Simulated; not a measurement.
Reactions of CH₃F₃Ge (`F[C](F)(F)[GeH3]`).

Calculated with an electronic-structure code (gas phase, PBE0-D4/def2-TZVP geometries, no zero-point term in ΔE). CCSD(T)/CBS is the MP2 limit (def2-TZVPP, def2-QZVPP) plus CCSD(T) − MP2 in def2-TZVPP, frozen cores. This one scheme is used for every species. Functionals use def2-TZVPP. B3LYP here is the variant with VWN-RPA as its local correlation; programs differ in this. Elements past krypton have def2 core potentials. For Ge, In, Se, Te outer-core shells are correlated without core-valence functions, which leaves a few kJ/mol of doubt a bond. Scalar relativity is left out up to krypton. One conformer a species, not always the lowest.

```csv
reaction,B3LYP-D4 (kcal/mol),ωB97X-V (kcal/mol)
`F[C](F)(F)[GeH3]` + H₂Te → `FC(F)(F)[TeH]` + GeH₄,5.0,5.8
`F[C](F)(F)[GeH3]` + `[F][InH][Cl]` → `[F][In]([Cl])[GeH3]` + `FC(F)F`,-25.6,-23.4
`F[C](F)(F)[GeH3]` + `C1=CN1` → `[GeH3][N]1C=C1` + `FC(F)F`,-5.8,-4.6
`F[C](F)(F)[GeH3]` + `F[Si]1([SiH3])CS1` → `F[Si]1([GeH3])CS1` + `FC(F)(F)[SiH3]`,-5.0,-4.5
`F[C](F)(F)[GeH3]` + `N[SiH](F)Cl` → `F[SiH](Cl)[NH][GeH3]` + `FC(F)F`,-11.2,-11.2
`F[C](F)(F)[GeH3]` + `CN[SiH2]O` → `C[N]([GeH3])[SiH2]O` + `FC(F)F`,-10.5,-10.4
`F[C](F)(F)[GeH3]` + `BO` → `B[O][GeH3]` + `FC(F)F`,-14.5,-14.5
`F[C](F)(F)[GeH3]` + H₂Se → `FC(F)(F)[SeH]` + GeH₄,5.7,5.7
`F[C](F)(F)[GeH3]` + `N[SiH3]` → `[SiH3][NH][GeH3]` + `FC(F)F`,-10.7,-10.8
```

(1) Give the CCSD(T)/CBS values in the same order. (Best estimate.)

Largest T1 diagnostic: 0.015, for `[F][InH][Cl]`.

Answers

(1) The program gave: 5.4, -26.0, -6.2, -5.3, -12.4, -12.1, -14.8, 6.3, -11.9 kcal/mol.

Wall-clock times of runs on species here (3 to 14 atoms): PBE0-D4/def2-TZVPP single point (22 runs), 0.25 to 13 s each on 2 to 4 threads, plus one NVIDIA H100 GPU for one of the runs; PBE0-D4/def2-TZVP vibrational analysis (19 runs), 1.5 s to 4.1 min each on 2 to 4 threads. They ran on various AMD EPYC, Arm Neoverse and Intel Xeon processors (where recorded). Some hosts and some GPUs were shared, and the program was a development build.
